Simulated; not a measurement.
# One elementary step

Start structure (CH7FOSi, singlet), relaxed at PBE0-D4/def2-TZVP:

```csv
atom,x (Å),y (Å),z (Å)
Si1,0.5446,0.2864,1.2717
H2,1.6715,-0.4722,0.6276
O3,-0.9036,-0.1635,0.6737
C4,-1.3756,0.1555,-0.6215
H5,0.8158,1.7288,1.0341
H6,0.5540,-0.0462,2.7120
H7,1.6892,-1.0136,-0.9567
F8,1.5447,-1.1873,-1.8575
H9,-0.8390,-0.4111,-1.3874
H10,-2.4343,-0.1022,-0.6647
H11,-1.2675,1.2254,-0.8313
```

The step: CH₆OSi ([CH3][O][SiH3]) + HF → CH₅FOSi ([CH3][O][SiH2][F]) + H₂; bonds formed: Si1–F8, H2–H7; bonds broken: Si1–H2, H7–F8. Program: an electronic-structure code. Basis: def2-TZVPP and def2-QZVPP. Cores are frozen in the correlated methods. Extrapolation: Hartree–Fock as exp(−7.88 √X), correlation as X^−2.97. Energies below are by CCSD(T) at an estimated basis limit (MP2 extrapolated from triple and quadruple zeta, plus CCSD(T) − MP2 in triple zeta).

Question: What are the electronic barrier and the energy of the step, from the start structure to the end structure? (Judge from chemistry; the value comes from the calculation.)

Answer: The calculation gives: Barrier 30.77 kcal/mol; step energy -30.73 kcal/mol (downhill); reverse barrier, their difference, 61.50 kcal/mol. Barrier and step energy count from the start structure, the reverse barrier from the end structure.

The saddle point: One imaginary mode of 1039i cm⁻¹.
```tsv
pair	start (Å)	saddle (Å)	end (Å)
Si1–F8	3.60	1.99	1.60
H2–H7	1.67	0.98	0.75
Si1–H2	1.50	1.70	4.34
H7–F8	0.93	1.19	2.64
```

Zero-point energy (harmonic, PBE0-D4): ZPE is 49.29 kcal/mol at the start and 48.33 kcal/mol at the saddle, so the barrier goes from 30.77 to 29.80 kcal/mol.

The T1 diagnostic stays at or below 0.013.

Labels in which every atom is bracketed show which atoms are joined, not bond orders.

For scale, one of the runs: CCSD(T)/def2-TZVPP, 233 basis functions, launched by `dft run in.yaml --threads 4 --pin off --events-out ev --progress --plain --max-ram 9574MiB`. Time: 88 s of wall clock on 4 CPU threads of an Arm Neoverse V1; the host was shared. Peak host memory: 4.2 GiB.
